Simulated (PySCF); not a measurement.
[Mo(NCH)3]3+ holds Mo(III), d3, at total charge +3. The structure is a model geometry with rigid ligands and bond lengths from ionic radii, not a minimum; coordination trigonal planar, point group D3h, metal–donor distances 1.93 Å.

The d shell alone is too small an active space for [Mo(NCH)3]3+ (an active orbital has only 0.66 squared overlap with the free ion's shell): its levels, fitted parameters, g values and moments show what this model gives and aren't sound predictions.

```
10

Mo    0.0000    0.0000    0.0000
N     1.9300    0.0000    0.0000
C     3.0800    0.0000    0.0000
H     4.1600    0.0000    0.0000
N    -0.9650    1.6714    0.0000
C    -1.5400    2.6674    0.0000
H    -2.0800    3.6027    0.0000
N    -0.9650   -1.6714    0.0000
C    -1.5400   -2.6674    0.0000
H    -2.0800   -3.6027    0.0000
```

Method (PySCF 2.14, density fitting): CASSCF(3,5) with orbitals averaged over all microstates of the shell, strongly contracted NEVPT2 on the averaged canonical orbitals; basis x2c-TZVPall on the metal, x2c-SVPall elsewhere; spin-free X2C; gas phase; spin-orbit coupling by state interaction with the mean-field operator over all roots.

What is the ground state?

4A2' (S = 3/2, orbital degeneracy 1), orbital occupations from the lowest 1.0 1.0 1.0 0.0 0.0, by NEVPT2.

List the excited states of the same spin.

By NEVPT2: 4E' at 11445 cm⁻¹ (874 nm); 4A1'' at 12935 cm⁻¹ (773 nm); 4A2'' at 13155 cm⁻¹ (760 nm); 4E'' at 14904 cm⁻¹ (671 nm); 4A2' at 31578 cm⁻¹ (317 nm); 4E'' at 33601 cm⁻¹ (298 nm). The strongest, at 11445 cm⁻¹, has f = 2.1e-03.

Which is the lowest state of another spin?

2E'' at 7604 cm⁻¹ by NEVPT2; CASSCF alone puts it at 8480 cm⁻¹ above the same ground state.

What ligand-field parameters describe the result?

At CASSCF level (the NEVPT2 levels don't fit a ligand-field model well): orbital energies 0, 0, 1511, 16935, 16935 cm⁻¹; B = 573 cm⁻¹; C = 2705 cm⁻¹; B over its free-ion value at the same level 0.702; the fit misses the states by 887 cm⁻¹ rms, so splittings below that are unsure; ζ = 584 cm⁻¹ (free ion 788).

What are the magnetic parameters?

The ground multiplet follows a spin Hamiltonian with S = 3/2, g = 1.943, 1.943, 1.993, D = -23.12 cm⁻¹, E/|D| = 0.00 (spin-orbit part alone); the lowest levels hold 99 % of the spin-free ground state. μeff is 3.81 μB at 300 K and 3.26 μB at 10 K; the spin-only value is 3.88 μB.

The geometry is a model, and the complex may not exist in this form. NEVPT2 on the d shell alone tends to put d–d bands too high for such charged or covalently bound ions.

The job took 17 s on one thread of Arm Neoverse V2 (shared host), with 162 basis functions, launched as `OMP_NUM_THREADS=1 python lf_run.py task.json out`.
